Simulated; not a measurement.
Reaction (formal hydrolysis of a B–N bond): `NB(O)CO` + H₂O → `OCB(O)O` + NH₃

Calculated with an electronic-structure code (gas phase, PBE0-D4/def2-TZVP geometries, no zero-point term in ΔE). CCSD(T)/CBS adds triple-zeta CCSD(T) − MP2 to the extrapolated MP2 energy (def2 sets, frozen cores). This one scheme is used for every species. Functionals use def2-TZVPP. B3LYP here is the variant with VWN-RPA as its local correlation; programs differ in this. Each species was taken in one conformer, which may not be the lowest.

`NB(O)CO`:

Z-matrix (Å, degrees):
```
C
O 1 1.416
B 1 1.582 2 114.0
H 1 1.100 2 109.1 3 122.7
H 1 1.100 2 109.0 3 -122.7
H 2 0.962 1 107.2 3 -0.5
O 3 1.375 1 115.0 2 0.5
N 3 1.405 1 122.0 2 -179.5
H 7 0.958 3 115.9 1 -180.0
H 8 1.004 3 122.0 1 0.0
H 8 1.005 3 124.8 1 -179.9
```

H₂O:

Cartesian coordinates in Å:
```
O 0.141 -0.057 -0.358
H -0.316 0.719 -0.028
H 0.175 -0.662 0.386
```

`OCB(O)O`:

Cartesian coordinates in Å:
```
O 0.645 0.702 1.385
C -0.389 0.667 0.406
B -0.047 -0.496 -0.608
O 1.075 -1.241 -0.434
O -0.885 -0.740 -1.651
H 0.466 1.399 2.019
H -0.465 1.623 -0.132
H -1.371 0.486 0.865
H 1.548 -0.933 0.349
H -0.577 -1.468 -2.199
```

NH₃:

Cartesian coordinates in Å:
```
N -0.030 0.126 -0.250
H 0.272 0.777 0.465
H -0.898 -0.285 0.069
H 0.656 -0.618 -0.283
```

```
         level  ΔE (kcal/mol)
       PBE0-D4           -9.5
        B2PLYP          -10.8
         B3LYP          -10.7
MP2/def2-TZVPP          -10.2
```

**Question.** What does CCSD(T)/CBS give? (An estimate is asked.)

**Answer.** The calculation gave: -9.7 kcal/mol. The listed levels differ from it by 0.2, -1.1, -1.0, -0.5 kcal/mol.

Largest T1 diagnostic among the species: 0.012.

In def2-TZVPP, CCSD(T) changes the Hartree–Fock value by +1.4 kcal/mol (the triples alone add +0.1 kcal/mol) and MP2 changes it by +1.8 kcal/mol.

CCSD(T)/CBS has its own doubt, a few kJ/mol and more with outer-core shells, so smaller differences from it don't rank the levels.

Wall times of runs on species here (3 to 11 atoms): PBE0-D4/def2-TZVPP single point (4 runs), 0.2 to 2.3 s each; PBE0-D4/def2-TZVP vibrational analysis (3 runs), 0.8 s to 1.9 min each; PBE0-D4/def2-TZVP relaxation (4 runs), 0.8 to 47 s each; CCSD(T)/def2-TZVPP single point (4 runs), 0.3 s to 2.3 min each. They ran on 2 to 4 threads of various AMD EPYC, Arm Neoverse and Intel Xeon processors (where recorded). Some hosts were shared, so the times are rough. The program was a development build.
